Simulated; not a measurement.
`CB1CN1` → `B1CN1` + `[CH2]` (triplet) at 500 K and 1 bar (formal loss of a carbene).

Gas-phase electronic energies from the program, PBE0-D4/def2-TZVP geometries. CBS: MP2 limit from def2 TZ/QZ plus the TZ coupled-cluster correction, frozen cores. This one scheme is used for every species. Triplets are unrestricted, without spin–orbit coupling.

```tsv
species	CCSD(T)/CBS energy (Eh)	H − E (kJ/mol)	S (J/(mol·K))
`CB1CN1`	-159.19868	252.9	350.6
`B1CN1`	-119.91915	167.6	290.3
`[CH2]` (triplet)	-39.09499	62.7	213.9
```

H − E and S are ideal-gas, rigid-rotor, harmonic terms from PBE0-D4/def2-TZVP, with the whole ground term of open shells counted as degenerate. 1 Eh = 2625.50 kJ/mol, R = 8.31446 J/(mol·K).

Q: By hand: ΔE, ΔH, ΔS and ΔG.

A: ΔE = (-119.91915) + (-39.09499) − (-159.19868) = 0.18454 Eh = 484.5 kJ/mol. Δ(H − E) = 167.6 + 62.7 − 252.9 = -22.6, so ΔH = 461.9 kJ/mol. ΔS = 290.3 + 213.9 − 350.6 = 153.6 J/(mol·K). ΔG = 461.9 − 500 × (153.6)/1000 = 385.1 kJ/mol.

Q: By hand: the equilibrium constant, and the temperature at which ΔG would vanish if ΔH and ΔS stayed fixed.

A: log₁₀ K = −ΔG/(RT ln 10) = -40.2. ΔG = 0 at ΔH/ΔS = 3007 K, far beyond where these terms or the molecules hold.

The number of gas molecules changes by +1, which sets the sign of ΔS. A doubt of 5 kJ/mol in ΔE shifts log₁₀ K by 0.5 here. A triplet takes part, so the spin changes. These are equilibria of isolated gas molecules and say nothing of rates. Largest T1 diagnostic: 0.013 (customary marks: 0.02 for closed shells, 0.045 for open ones).

Wall times of runs on species here (3 to 10 atoms): PBE0-D4/def2-TZVP relaxation (3 runs), 2.4 to 21 s each; PBE0-D4/def2-TZVP vibrational analysis (3 runs), 1.9 s to 2 min each. They ran on 2 threads of various AMD EPYC, Arm Neoverse and Intel Xeon processors. The hosts were shared with other jobs. The program was a development build.
